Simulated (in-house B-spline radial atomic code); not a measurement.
Ionisation energies along the 74-electron series, configuration [Xe] 4f14 5d6, as differences of self-consistent energies. Dirac energy differences include first-order Breit, QED and recoil terms. NIST's values go from ground level to ground level; the uncertainty of those that are theory runs from under 0.1 % in few-electron ions to several per cent in heavy many-electron ones. Computed with an all-electron radial atomic-structure program (B-spline basis): Dirac-Hartree-Fock, average of the configuration, finite nuclei.

```json
{"ion": "Os2+", "configuration after": "[Xe] 4f14 5d5", "ionisation energy (eV)": "27.20", "IE/(q+1)² (eV)": "3.0227", "Breit and QED recoil part (eV)": "0.011788", "tabulated value (eV)": "25", "tabulated kind": "tabulated theory", "computed minus tabulated (eV)": "2.20"}
{"ion": "Ir3+", "configuration after": "[Xe] 4f14 5d5", "ionisation energy (eV)": "42.05", "IE/(q+1)² (eV)": "2.6284", "Breit and QED recoil part (eV)": "0.011065", "tabulated value (eV)": "40", "tabulated kind": "tabulated theory", "computed minus tabulated (eV)": "2.05"}
{"ion": "Pt4+", "configuration after": "[Xe] 4f14 5d5", "ionisation energy (eV)": "58.64", "IE/(q+1)² (eV)": "2.3457", "Breit and QED recoil part (eV)": "0.0085697", "tabulated value (eV)": "56", "tabulated kind": "tabulated theory", "computed minus tabulated (eV)": "2.64"}
{"ion": "Au5+", "configuration after": "[Xe] 4f14 5d5", "ionisation energy (eV)": "76.81", "IE/(q+1)² (eV)": "2.1337", "Breit and QED recoil part (eV)": "0.0045607", "tabulated value (eV)": "74", "tabulated kind": "tabulated theory", "computed minus tabulated (eV)": "2.81"}
{"ion": "Hg6+", "configuration after": "[Xe] 4f14 5d5", "ionisation energy (eV)": "96.47", "IE/(q+1)² (eV)": "1.9688", "Breit and QED recoil part (eV)": "-0.0008248", "tabulated value (eV)": "93", "tabulated kind": "measured", "computed minus tabulated (eV)": "3.47"}
{"ion": "Tl7+", "configuration after": "[Xe] 4f14 5d5", "ionisation energy (eV)": "117.55", "IE/(q+1)² (eV)": "1.8367", "Breit and QED recoil part (eV)": "-0.0075145", "tabulated value (eV)": "116", "tabulated kind": "tabulated theory", "computed minus tabulated (eV)": "1.55"}
{"ion": "Pb8+", "configuration after": "[Xe] 4f14 5d5", "ionisation energy (eV)": "140.00", "IE/(q+1)² (eV)": "1.7284", "Breit and QED recoil part (eV)": "-0.015472", "tabulated value (eV)": "138", "tabulated kind": "tabulated theory", "computed minus tabulated (eV)": "2.00"}
{"ion": "Bi9+", "configuration after": "[Xe] 4f14 5d5", "ionisation energy (eV)": "?", "IE/(q+1)² (eV)": "?", "Breit and QED recoil part (eV)": "?", "tabulated value (eV)": "?", "tabulated kind": "tabulated theory", "computed minus tabulated (eV)": "?"}
{"ion": "Po10+", "configuration after": "[Xe] 4f14 5d5", "ionisation energy (eV)": "?", "IE/(q+1)² (eV)": "?", "Breit and QED recoil part (eV)": "?", "tabulated value (eV)": "?", "tabulated kind": "tabulated theory", "computed minus tabulated (eV)": "?"}
{"ion": "At11+", "configuration after": "[Xe] 4f14 5d5", "ionisation energy (eV)": "?", "IE/(q+1)² (eV)": "?", "Breit and QED recoil part (eV)": "?", "tabulated value (eV)": "?", "tabulated kind": "tabulated theory", "computed minus tabulated (eV)": "?"}
{"ion": "Rn12+", "configuration after": "[Xe] 4f14 5d5", "ionisation energy (eV)": "242.85", "IE/(q+1)² (eV)": "1.437", "Breit and QED recoil part (eV)": "-0.059903", "tabulated value (eV)": "240", "tabulated kind": "tabulated theory", "computed minus tabulated (eV)": "2.85"}
{"ion": "Fr13+", "configuration after": "[Xe] 4f14 5d5", "ionisation energy (eV)": "271.72", "IE/(q+1)² (eV)": "1.3863", "Breit and QED recoil part (eV)": "-0.07423", "tabulated value (eV)": "269", "tabulated kind": "tabulated theory", "computed minus tabulated (eV)": "2.72"}
```

(1) Fill in the row of Bi9+.

(2) Fill in the row of Po10+.

(3) Fill in the row of At11+.

Where a p, d or f electron is removed, the computed value is a mean over both j, so part of the spin-orbit splitting enters the gap to the tabulated one, beside averaging over terms, missing correlation and the tabulated value's own uncertainty.

Results:

(1) ionisation energy (eV): 163.78; IE/(q+1)² (eV): 1.6378; Breit and QED recoil part (eV): -0.024685; tabulated value (eV): 161.1; computed minus tabulated (eV): 2.68.

(2) ionisation energy (eV): 188.86; IE/(q+1)² (eV): 1.5608; Breit and QED recoil part (eV): -0.035144; tabulated value (eV): 186; computed minus tabulated (eV): 2.86.

(3) ionisation energy (eV): 215.23; IE/(q+1)² (eV): 1.4946; Breit and QED recoil part (eV): -0.04688; tabulated value (eV): 212; computed minus tabulated (eV): 3.23.

Time and hardware: 24 timed runs behind this took 1 to 3.2 s of wall time each (median 1.6 s), on one thread (processor not recorded).
